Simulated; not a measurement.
Lr+, configuration [Xe] 4f14 5d10 5f14 6s1 6p6 7s2 6d1 (not the ground configuration). Method: scalar-relativistic Kohn-Sham, AM05, spin-unpolarised, spherical densities, finite nucleus; Fermi nuclear charge, rms radius 5.95 fm (estimated from 0.836 A^(1/3) + 0.57 fm); computed with a radial shooting solver on a logarithmic mesh with Libxc functionals.

Normalised radial functions P(r) = r R(r), r in bohr:

| r | 5f | 6d |
|---|---|---|
| 0.001105 | 0.0000 | 0.0000 |
| 0.001799 | 0.0000 | 0.0001 |
| 0.002931 | 0.0000 | 0.0002 |
| 0.004775 | 0.0000 | 0.0007 |
| 0.007779 | 0.0001 | 0.0026 |
| 0.01267 | 0.0007 | 0.0086 |
| 0.02065 | 0.0037 | 0.0258 |
| 0.03363 | 0.0182 | 0.0664 |
| 0.05479 | 0.0756 | 0.1272 |
| 0.08925 | 0.2421 | 0.1311 |
| 0.1454 | 0.5158 | -0.0449 |
| 0.2369 | 0.5278 | -0.1979 |
| 0.3859 | -0.1966 | 0.0986 |
| 0.6286 | -1.0233 | 0.2787 |
| 1.024 | -0.9508 | -0.2406 |
| 1.668 | -0.4310 | -0.6761 |
| 2.718 | -0.1048 | -0.5744 |
| 4.427 | -0.0113 | -0.2401 |
| 7.212 | -0.0003 | -0.0384 |
| 11.75 | 0.0000 | -0.0014 |

5f: eigenvalue -24.271 eV, 1 radial node at r = 0.350 bohr, <r> = 0.971 bohr, 90 % of the charge inside 1.53 bohr. 6d: eigenvalue -9.543 eV, 3 radial nodes at r = 0.133, 0.345, 0.853 bohr, <r> = 2.45 bohr, 90 % of the charge inside 3.79 bohr.

The calculation behind this took 0.21 s of wall time on one thread (processor not recorded).
